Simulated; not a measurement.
`[CH3][GeH]([CH3])[CH3]` at its PBE0-D4/def2-TZVP geometry, where that method's forces vanish. Charge 0, multiplicity 1.

```xyz
14

C     1.4013    0.0713    1.2106
Ge    0.2954   -0.1889   -0.3823
C    -0.4667    1.5213   -0.9499
C    -1.1394   -1.4616    0.0043
H     1.8385   -0.8741    1.5360
H     2.2121    0.7728    1.0077
H     0.7977    0.4705    2.0282
H     1.1768   -0.7525   -1.5226
H    -1.0918    1.9377   -0.1575
H    -1.0823    1.3930   -1.8417
H     0.3227    2.2394   -1.1780
H    -0.7290   -2.4241    0.3141
H    -1.7733   -1.0832    0.8087
H    -1.7619   -1.6216   -0.8775
```

Problem. What forces (eV/Å) does ωB97M-V/def2-TZVPP give on these atoms? (Estimate.)

Solution. The program gave:
```
C1   0.019  0.005  0.030
Ge2  0.049 -0.030 -0.061
C3  -0.015  0.031 -0.009
C4  -0.027 -0.022  0.008
H5  -0.029  0.067 -0.019
H6  -0.055 -0.048  0.018
H7   0.042 -0.026 -0.051
H8  -0.056  0.036  0.072
H9   0.040 -0.025 -0.053
H10  0.041  0.012  0.062
H11 -0.057 -0.047  0.016
H12 -0.032  0.065 -0.020
H13  0.039 -0.027 -0.053
H14  0.040  0.009  0.063
```

Wall times of runs on this molecule (14 atoms): PBE0-D4/def2-TZVPP single point, 2.6 s; B97M-V/def2-TZVPP single point, 6.5 s; wB97M-V/def2-TZVPP single point, 10 s; PBE0-D4/def2-TZVP vibrational analysis, 2.5 min. They ran on 4 threads of Intel Xeon Platinum 8488C. The hosts were shared, and the program was a development build.
